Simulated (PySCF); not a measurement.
## [Ac(H2O)]3+: one run

[Ac(H2O)]3+ (singlet). PySCF 2.14.0, RKS CAM-B3LYP, Ac Stuttgart RSC 1997 with ECP60, O def2-SVP, H def2-SVP; non-relativistic Hamiltonian with scalar-relativistic core potentials where named; density fitting; no spin-orbit coupling. Purpose: singlet excitations, Tamm-Dancoff CAM-B3LYP.

```python
mol = gto.M(atom='''
Ac     0.00000     0.00000    -0.06358
O     -0.00000     0.00000     2.34167
H      0.78193    -0.00000     2.97257
H     -0.78193     0.00000     2.97257''',
    basis={'Ac': 'Stuttgart RSC 1997', 'O': 'def2-SVP', 'H': 'def2-SVP'},
    ecp={'Ac': 'Stuttgart RSC 1997'},
    charge=3, spin=0)
mf = dft.RKS(mol, xc='CAMB3LYP')
mf.grids.atom_grid = (50, 194)  # f atoms: unpruned, at least (60, 302)
mf = mf.density_fit()  # fitting sets: Ac AutoAux, O def2-universal-JKFIT, H def2-universal-JKFIT
mf.conv_tol = 1e-08; mf.max_cycle = 55
mf.kernel(dm0)  # dm0: converged density of the relaxed state
td = mf.TDA(); td.nstates = 8; td.kernel()
```

Run from Python with OMP_NUM_THREADS=2; the lines above give its settings. Where DIIS fails, smearing, a level shift and second-order steps follow.
It took 45 s on 2 threads of Intel(R) Xeon(R) 6975P-C (Granite Rapids), on a shared host, from an already converged density.

(1) Where do the frontier levels lie, over both spins?

(2) What are the Mulliken charges and spins?

(3) Which singlet excitations follow (Tamm-Dancoff, 8 states)?

The geometry was relaxed with TPSS (Ac Stuttgart RSC 1997 with ECP60, O def2-SVP, H def2-SVP).

Answers

(1) HOMO -28.02 eV, LUMO -17.37 eV. 

(2) 
```json
{"atom": "Ac1", "charge (e)": "2.605", "spin (e)": "0.000"}
{"atom": "O2", "charge (e)": "-0.334", "spin (e)": "0.000"}
{"atom": "H3", "charge (e)": "0.364", "spin (e)": "0.000"}
{"atom": "H4", "charge (e)": "0.364", "spin (e)": "0.000"}
```

(3) 
| state | eV | oscillator strength |
| --- | --- | --- |
| 1 | 7.37 | 0.0039 |
| 2 | 7.40 | 0.0000 |
| 3 | 7.58 | 0.0008 |
| 4 | 7.60 | 0.0025 |
| 5 | 8.39 | 0.0806 |
| 6 | 9.31 | 0.0085 |
| 7 | 10.15 | 0.0002 |
| 8 | 10.24 | 0.0006 |
